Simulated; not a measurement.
Reactions of `[SiH3]C1=CN1[SiH3]`.

Calculated with an electronic-structure code (gas phase, PBE0-D4/def2-TZVP geometries, no zero-point term in ΔE). CCSD(T)/CBS is the MP2 limit (def2-TZVPP, def2-QZVPP) plus CCSD(T) − MP2 in def2-TZVPP, frozen cores. This one scheme is used for every species, atoms too. DFT in def2-TZVPP. Open shells (•) are unrestricted, without spin–orbit coupling. Spin–orbit coupling would lower the free atoms: a little for C, Si. def2 core potentials past Kr. For As, Ge, Se, Sn, Te outer-core shells are correlated without core-valence functions, so the limit isn't a true one: a few kJ/mol of doubt a bond, and 10 to 20 or more in all where bonds break to atoms. Scalar relativity is left out up to krypton. One conformer a species, not always the lowest.

```tsv
reaction	CCSD(T)/CBS(def2) (kcal/mol)
`[SiH3]C1=CN1[SiH3]` + `CC[TeH]` → `CC[Te][SiH3]` + `[SiH3]C1=CN1`	-8.5
`[SiH3]C1=CN1[SiH3]` + `[OH][GeH3]` → `[SiH3][O][GeH3]` + `[SiH3]C1=CN1`	-18.2
`[SiH3]C1=CN1[SiH3]` + `[OH][Sn][O][SiH3]` → `[SiH3][O][Sn][O][SiH3]` + `[SiH3]C1=CN1`	?
`[SiH3]C1=CN1[SiH3]` → 2 C• + 7 H• + N• + 2 Si•	968.6
`[SiH3]C1=CN1[SiH3]` → `[SiH3]/N=C1\C[SiH2]1`	-31.0
`[SiH3]C1=CN1[SiH3]` + `O[AsH2]` → `[SiH3]O[AsH2]` + `[SiH3]C1=CN1`	-16.0
`[SiH3]C1=CN1[SiH3]` → `CC1=N[SiH2][SiH2]1`	-59.9
`[SiH3]C1=CN1[SiH3]` + `[NH2][AlH][SeH]` → `[SiH3][NH][AlH][SeH]` + `[SiH3]C1=CN1`	?
`[SiH3]C1=CN1[SiH3]` → `[SiH3]C1=CN1` + `[SiH2]`	62.4
`[SiH3]C1=CN1[SiH3]` + `C#CO` → `C#CO[SiH3]` + `[SiH3]C1=CN1`	?
```

(1) Fill in the missing values. (Estimate.)

Largest T1 diagnostic: 0.016, for `[OH][Sn][O][SiH3]`.

Results:

(1) The calculation gave: `[SiH3]C1=CN1[SiH3]` + `[OH][Sn][O][SiH3]` → `[SiH3][O][Sn][O][SiH3]` + `[SiH3]C1=CN1`: -19.0 kcal/mol; `[SiH3]C1=CN1[SiH3]` + `[NH2][AlH][SeH]` → `[SiH3][NH][AlH][SeH]` + `[SiH3]C1=CN1`: -7.1 kcal/mol; `[SiH3]C1=CN1[SiH3]` + `C#CO` → `C#CO[SiH3]` + `[SiH3]C1=CN1`: -15.5 kcal/mol.

Wall-clock times of runs on species here (3 to 12 atoms): PBE0-D4/def2-TZVPP single point (17 runs), 0.25 to 8 s each on 2 to 4 threads, plus one NVIDIA H100 GPU for one of the runs; PBE0-D4/def2-TZVP vibrational analysis (13 runs), 0.9 s to 5.2 min each on 2 to 4 threads, plus one NVIDIA H100 GPU for one of the runs. They ran on various AMD EPYC, Arm Neoverse and Intel Xeon processors (where recorded). Some hosts and some GPUs were shared, and the program was a development build.
